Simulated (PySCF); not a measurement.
Several structures and their simulated spectra, in scrambled order.

A. SMILES C1=CC=CN1[SiH2]N=C
B. `Cc1cc([SiH3])cnn1`
C. `FC(F)C1=C/C=C\C=C/C=C\1`

Spectrum 1. $^{13}$C{$^{1}$H} NMR (computed): δ 162.8 (C), 157.7 (CH), 137.3 (CH), 132.7 (C), 25.2 (CH3).

Spectrum 2. $^{13}$C{$^{1}$H} NMR (computed): δ 172.2 (CH2), 127.1 (CH), 117.5 (CH).

Spectrum 3. $^{13}$C{$^{1}$H} NMR (computed): δ 146.6 (C), 144.8 (CH), 141.4 (CH), 141.3 (CH), 141.1 (CH), 140.5 (CH), 140.0 (CH), 138.9 (CH), 120.3 (CH).

- coordinates at the GFN2-xTB level
- shielding tensors at PBE0/pcSseg-1 (GIAO)
- code: PySCF 2.14
- no solvent, fast rotation and ring inversion assumed for equivalent nuclei, non-relativistic, single conformer

δ = σ(ref) − σ, references computed at the same level: $^{13}$C (σref 186.93) against TMS. Splittings of carbon signals by F and P are missing where no couplings were computed. Shifts are as computed. Against solution values, carbons near 30 ppm lie about +3 ppm off and those near 130 ppm about +5 ppm. Of 1211 compounds with measured shifts, 218 miss one by over three times the rms of a fit or turn the order of signals round; such compounds aren't used in these exercises.

Question: Match each spectrum to its structure.

Answer: 1–B, 2–A, 3–C.

- Spectrum 1 (B): 5 $^{13}$C signals; δC 157.7 is an aromatic CH next to a ring nitrogen; δC 137.3 is an aromatic CH.
- Spectrum 2 (A): 3 $^{13}$C signals; δC 172.2 is a C=N carbon; δC 127.1 is an aromatic CH next to a ring nitrogen.
- Spectrum 3 (C): 9 $^{13}$C signals; δC 146.6 is a fully substituted alkene carbon; δC 144.8 is an alkene CH.

Time and hardware: 3 timed runs behind this (PBE0/pcSseg-1 NMR shielding; inputs of 16 to 19 atoms) needed 28 to 49 s of wall time each, on one thread of AMD EPYC 7R43 or Arm Neoverse V1 (where recorded). Some hosts were shared with other jobs.
